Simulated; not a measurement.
Family: Si29H36 with surface Si-H replaced by Si-CH3. Gas-phase values, no solvent. Each species was relaxed from one start; no search for lower structures was made at this level. All members: neutral, multiplicity 1. Level: PBE-D3(BJ)/def2-SVP.  The removal energy is E(N − 1 electrons) − E(N electrons) at the parent's geometry; ε(HOMO) is measured against the vacuum level.

```tsv
species	−ε(HOMO) (eV)	vertical ionisation energy (Delta-SCF) (eV)
Si29H24(CH3)12 nanodot, groups spread as far apart as possible	5.76	withheld
Si29H27(CH3)9 nanodot, groups spread as far apart as possible	5.81	7.12
Si29H32(CH3)4 nanodot, groups spread as far apart as possible	6.01	7.33
Si29H34(CH3)2 nanodot, groups spread as far apart as possible	6.10	7.44
Si29H35(CH3)1 nanodot, groups spread as far apart as possible	6.14	7.49
Si29H36 nanodot	6.21	7.55
```

**Question.** Fit vertical ionisation energy (Delta-SCF) = a + b·x to the 5 complete rows by least squares, with x = −ε(HOMO) in eV. Give a, b and the rms residual, and predict the withheld value.

**Answer.** Means of the 5 rows: x̄ = 6.054, ȳ = 7.386 eV. Σ(x − x̄)² = 0.09532 and Σ(x − x̄)(y − ȳ) = 0.10438, so b = 1.095 and a = ȳ − b·x̄ = 0.757 eV. The rms residual is 0.007 eV. At x = 5.76 the line gives 7.06 eV, outside the range of the fitted rows. The run for Si29H24(CH3)12 nanodot, groups spread as far apart as possible gave 7.02 eV, so the line is off by 0.04 eV, more than twice the rms residual.

Codes: unnamed code.
